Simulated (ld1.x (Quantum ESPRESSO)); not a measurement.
# Ce: PAW pseudisation with PBEsol, scalar-relativistic reference atom.

cerium, PAW, made with ld1.x (Quantum ESPRESSO) 7.5 (PBEsol, scalar-relativistic). Core [Xe], reference 4f1 5d0 6s0 6p0 (charge +3). Waves: 6s (bound, empty): rcut 2.35, rcutus 2.65 bohr; 6s channel at 2.75 Ry: rcut 2.35, rcutus 2.65 bohr; 6p (bound, empty): rcut 2.75, rcutus 3.20 bohr; 6p channel at 3.2 Ry: rcut 2.75, rcutus 3.20 bohr; 5d (bound, empty): rcut 1.60, rcutus 1.95 bohr; 5d channel at -1.25 Ry: rcut 1.60, rcutus 1.95 bohr; 4f (bound): rcut 1.55, rcutus 1.80 bohr; 4f channel at -1.75 Ry: rcut 1.55, rcutus 1.80 bohr. Local part: all-electron potential smoothed inside 1.35 bohr (lloc = -1). Core correction: Bessel-smoothed model core inside 1.45 bohr. Augmentation charge: BESSEL, radius 1.60 bohr.

All-electron outer shells of the reference configuration (PBEsol, scalar-relativistic, ld1.x):

| shell | level (eV) | outermost node (bohr) | outermost maximum (bohr) |
| --- | --- | --- | --- |
| 5s | -63.72 | 0.75 | 1.37 |
| 5p | -45.94 | 0.81 | 1.53 |
| 4f | -28.70 | – | 0.71 |
| 5d | -23.62 | 0.92 | 1.99 |
| 6s | -20.52 | 1.76 | 3.16 |
| 6p | -15.93 | 2.02 | 3.68 |

**Question.** Does the generator finish with these settings?

**Answer.** Yes, a potential is produced.

**Question.** Estimate the cutoffs (Ry, on a coarse ladder) from which the occupation-weighted sum of valence levels, in a spherical-Bessel basis at the reference potential, stays within 10 and 1 mRy of its value at 400 Ry.

**Answer.** 35 Ry and 45 Ry.

**Question.** Does the potential have ghost states?

**Answer.** Ghost states, extra bound levels that the all-electron valence spectrum of the same l lacks: s at -292.6 eV, p at -112.0 eV, s at -37.5 eV. A true bound ghost makes a file unfit for plane-wave use.

**Question.** Is the overlap operator S = 1 + Σ q|β⟩⟨β| positive definite (Bessel basis up to 400 Ry)?

**Answer.** Barely: its lowest eigenvalue is 0.020 (s channel).

Test run stopped at test 1 of 7 (negative rho).

The run behind this took 1.4 s of wall time on one thread (processor not recorded).
